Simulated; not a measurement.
All-electron atom: Sc2+ in [Ar] 3d1. Calculated with a radial shooting solver on a logarithmic mesh with Libxc functionals: Dirac Kohn-Sham, exchange-only LDA, spin-unpolarised, spherical densities, point nucleus; open shells fill j = l - 1/2 first.

Unscreened Slater integrals over Kohn-Sham orbitals (eV). Large and small components are both included. Empty in this configuration: 3d5/2.

\begin{tabular}{lr}
integral & value \\ \hline
F0(3d3/2,3d3/2) & 15.789 \\
F2(3d3/2,3d3/2) & 7.1978 \\
F0(3d3/2,3p3/2) & 17.959 \\
F2(3d3/2,3p3/2) & 8.3062 \\
G1(3d3/2,3p3/2) & 10.374 \\
G3(3d3/2,3p3/2) & 6.1874 \\
F0(3d3/2,3p1/2) & 18.009 \\
G1(3d3/2,3p1/2) & 10.389 \\
F0(3d3/2,3s1/2) & 18.534 \\
G2(3d3/2,3s1/2) & 7.7408 \\
F0(3d3/2,3d5/2) & 15.773 \\
F2(3d3/2,3d5/2) & 7.1907 \\
G2(3d3/2,3d5/2) & 7.1883 \\
G4(3d3/2,3d5/2) & 4.4512 \\
F0(3p3/2,3p3/2) & 21.033 \\
F2(3p3/2,3p3/2) & 10.518 \\
F0(3p3/2,3p1/2) & 21.106 \\
G2(3p3/2,3p1/2) & 10.550 \\
F0(3p3/2,3s1/2) & 21.852 \\
G1(3p3/2,3s1/2) & 14.477 \\
F0(3p3/2,3d5/2) & 17.937 \\
F2(3p3/2,3d5/2) & 8.2934 \\
G1(3p3/2,3d5/2) & 10.358 \\
G3(3p3/2,3d5/2) & 6.1778 \\
F0(3p1/2,3p1/2) & 21.179 \\
F0(3p1/2,3s1/2) & 21.932 \\
G1(3p1/2,3s1/2) & 14.535 \\
F0(3p1/2,3d5/2) & 17.986 \\
G3(3p1/2,3d5/2) & 6.1821 \\
F0(3s1/2,3s1/2) & 22.774 \\
F0(3s1/2,3d5/2) & 18.509 \\
G2(3s1/2,3d5/2) & 7.7257 \\
F0(3d5/2,3d5/2) & 15.756 \\
F2(3d5/2,3d5/2) & 7.1836 \\
F4(3d5/2,3d5/2) & 4.4483 \\
\end{tabular}

Timing: the calculation behind this took 0.11 s of wall time on one thread of Arm Neoverse N1. The host was shared, so the time is rough.
